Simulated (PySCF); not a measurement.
Al(F)(NCO)(OMe) (C2H3AlFNO2), SMILES C(=O)=[N][Al]([O]C)[F]. Atoms are numbered in the order given.

```xyz
10

Al    -0.4749    -0.5926     0.3092
F     -1.1229    -1.2984     1.6577
N      0.5844     0.8043     0.5051
C      1.2970     1.7540     0.6919
O      1.9910     2.6779     0.8653
O     -0.8482    -1.2255    -1.1960
C     -0.5520    -0.9543    -2.5371
H     -0.0560    -1.8237    -3.0020
H     -1.4801    -0.7556    -3.1002
H      0.1131    -0.0785    -2.6543
```

Geometry optimised at ωB97X-D3(BJ)/def2-SVP. The structure was generated by enumeration; whether it is a known compound was not checked. The values are those of a single conformer.

Method: PBE/def2-TZVP (PySCF).

ESP charges are fitted to the potential on shells at 1.4 to 2.0 van der Waals radii. Atomic charges (e):

```tsv
atom	ESP fit	Mulliken	IAO	meta-Löwdin
Al1	1.22	0.55	1.40	1.26
F2	-0.44	-0.30	-0.54	-0.51
N3	-0.67	-0.18	-0.60	-0.50
C4	0.59	0.21	0.50	0.46
O5	-0.34	-0.17	-0.34	-0.32
O6	-0.51	-0.26	-0.64	-0.60
C7	-0.10	-0.21	-0.20	-0.12
H8	0.10	0.12	0.14	0.12
H9	0.10	0.12	0.14	0.12
H10	0.06	0.11	0.13	0.10
```
